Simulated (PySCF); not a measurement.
These 2 structures share the formula C6H6BFO2. Method used: PBE0-D3(BJ)/def2-SVP geometry optimisation, gas phase (PySCF). One conformer each; no zero-point energy, no entropy. No frequencies were run at this level. Point groups hold within 0.08 Å.

Question: Order them by energy at this level, lowest first, and give relative energies in kJ/mol.
A. `[OH:1][B:2]([OH:3])[c:4]1[cH:5][cH:6][c:7]([F:8])[cH:9][cH:10]1` with H–O1–B2–O3 0°, O1–B2–O3–H 0°
B. `[OH:1][B:2]([OH:3])[c:4]1[cH:5][cH:6][cH:7][c:8]([F:9])[cH:10]1` with H–O1–B2–O3 -179°, O1–B2–O3–H 0° (3-fluorophenylboronic acid)

Answer: B (0.0), A (7.8).

Neighbours about 10 kJ/mol apart or less (OB(O)c1cccc(F)c1 and OB(O)c1ccc(F)cc1) can change places with a better method, another conformer or zero-point energy.

| SMILES | E (Eh) | E rel (kJ/mol) | dipole (D) | point group | A, B, C (MHz) |
| --- | --- | --- | --- | --- | --- |
| OB(O)c1cccc(F)c1 | -506.59257 | 0.0 | 2.44 | near Cs | 2545, 870.8, 649.0 |
| OB(O)c1ccc(F)cc1 | -506.58958 | 7.8 | 3.99 | C2v | 3664, 728.4, 607.6 |

Cost: of two timed runs behind this (PBE0-D3(BJ)/def2-SVP geometry optimisation; inputs of 16 atoms), the shorter needed 53 s of wall time and the longer 82 s, on one thread of Arm Neoverse V1 or Arm Neoverse V2. The hosts were shared with other jobs.
